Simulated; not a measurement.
Final energies of Li(OH) in kcal/mol relative to the state "singlet", each level at its own relaxed geometry (unnamed code in def2-TZVP; correlated levels with the program's default frozen cores; open shells unrestricted; singlets unrestricted at r2SCANh, unrestricted at CAM-B3LYP, restricted at MP2, restricted at CCSD(T)). Multiplicity 5 is not shown (unconverged, doubtful, dissociated or too high). A few starts can't show that the lowest structure is among them.

The multiplicity alone is fixed; the levels may sit in different spatial states of the open shells.

CCSD(T) started from a stationary point reached with r2SCANh/def2-TZVP; MP2 started from a stationary point reached with r2SCANh/def2-TZVP, and so inherits that basin.

The structure taken as zero, at frozen-core CCSD(T)/def2-TZVP:

```xyz
3

Li    -0.8854    -0.7622    -0.7144
O      0.1352     0.1161     0.1088
H      0.7502     0.6462     0.6056
```
Charge 0, spin multiplicity 1.

| state | ends at CCSD(T) as | r2SCANh | CAM-B3LYP | MP2 | CCSD(T) |
|---|---|---|---|---|---|
| singlet | bonds of the start (C∞v) | 0.0 | 0.0 | 0.0 | 0.0 |
| triplet | bonds of the start (Cs) | 90.6 | 95.9 | 98.9 | ? |

### Question
Estimate the withheld CCSD(T) energies.

### Answer

- triplet, CCSD(T): 92.1

Frozen core orbitals: 1, fewer than the noble-gas cores hold.
